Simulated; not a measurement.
Reactions of C3H9FSi (`FCCC[SiH3]`).

Computed with an electronic-structure code on PBE0-D4/def2-TZVP structures; ΔE is electronic, products minus reactants. CCSD(T)/CBS adds triple-zeta CCSD(T) − MP2 to the extrapolated MP2 energy (def2 sets, frozen cores). This one scheme is used for every species. Functionals use def2-TZVPP. Triplets are unrestricted, without spin–orbit coupling. For As, Ge outer-core shells are correlated without core-valence functions, which leaves a few kJ/mol of doubt a bond. Scalar relativity is left out up to krypton. One conformer a species, not always the lowest.

```
                                                              reaction  r2SCAN-D4 (eV)  PBE0-D4 (eV)  ωB97M-V (eV)  ωB97X-V (eV)  CCSD(T)/CBS(def2) (eV)
`FCCC[SiH3]` + `[OH][Ge][O][SiH3]` → `[SiH3][O][Ge][O][SiH3]` + `CCCF`           -1.08         -1.02         -1.08         -1.09                   -1.11
                               `FCCC[SiH3]` + H₂S → `[SiH3]S` + `CCCF`           -0.69         -0.68         -0.64         -0.65                   -0.65
                                   `FCCC[SiH3]` → `CC[SiH3]` + `[CH]F`            4.10          4.13          3.87          3.96                    3.90
                                         `FCCC[SiH3]` → `C[Si](C)(C)F`           -3.44         -3.30         -3.39         -3.27                   -3.40
                        `FCCC[SiH3]` → `FCC[SiH3]` + `[CH2]` (triplet)            4.28          4.50          4.55          4.64                    4.54
                       `FCCC[SiH3]` + arsine → `[SiH3]C[AsH2]` + `CCF`           -0.21         -0.21         -0.20         -0.18                   -0.23
                                   `FCCC[SiH3]` + H–F → `FCCCF` + SiH₄            0.63          0.69          0.64          0.58                    0.76
              `FCCC[SiH3]` + arsine → `[SiH3]CC[AsH2]` + fluoromethane            0.12          0.10          0.13          0.14                    0.07
```

Largest T1 diagnostic: 0.018, for `[CH]F`.

Wall times of runs on species here (2 to 14 atoms): PBE0-D4/def2-TZVPP single point (19 runs), 0.15 to 5.5 s each on 2 to 4 threads, plus one NVIDIA H100 GPU for one of the runs; PBE0-D4/def2-TZVP vibrational analysis (17 runs), 1.2 s to 3.5 min each on 2 to 4 threads, plus one NVIDIA H100 GPU for one of the runs. They ran on various AMD EPYC, Arm Neoverse and Intel Xeon processors (where recorded). Some hosts and some GPUs were shared, and the program was a development build.
